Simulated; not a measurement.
The numbers below are computed, except where a source is named.
Problem. The mean radii <r> (bohr) of the occupied orbitals of an atom or ion are listed with their occupations. Level of theory: Dirac Kohn-Sham, BLYP, spin-unpolarised, spherical densities, finite nucleus; Fermi nuclear charge, rms radius of each element as measured or else 0.836 A^(1/3) + 0.57 fm (a radial shooting solver on a logarithmic mesh with Libxc functionals).

orbital  occ.      <r>
1s1/2       2  0.01088
2s1/2       2  0.04470
2p1/2       2  0.03523
2p3/2       4  0.04757
3s1/2       2   0.1176
3p1/2       2   0.1093
3p3/2       4   0.1313
3d3/2       4   0.1122
3d5/2       6   0.1184
4s1/2       2   0.2527
4p1/2       2   0.2487
4p3/2       4   0.2897
4d3/2       4   0.2819
4d5/2       6   0.2932
4f5/2       6   0.2735
4f7/2       8   0.2788
5s1/2       2   0.5050
5p1/2       2   0.5159
5p3/2       4   0.5970
5d3/2       4   0.6374
5d5/2       6   0.6623
6s1/2       2    1.021
6p1/2       2    1.085
5f5/2       6   0.7824
5f7/2       4   0.7975
6p3/2       4    1.254

Name the element and its charge. Open shells, if any, fill j = l - 1/2 first.

Solution. Z = 106, seaborgium, charge +10: Sg10+ in [Rn] 5f10. The 1s radius gives Z: for a bare nucleus <r> = (2 gamma + 1)/(2Z) with gamma = sqrt(1 - (Z/c)^2), 0.0107 bohr for Z = 106, and screening makes it slightly larger (0.01088 here). The occupations add up to 96, and the charge is Z minus that.

The calculation behind this needed 0.17 s of wall time on one thread (processor not recorded).
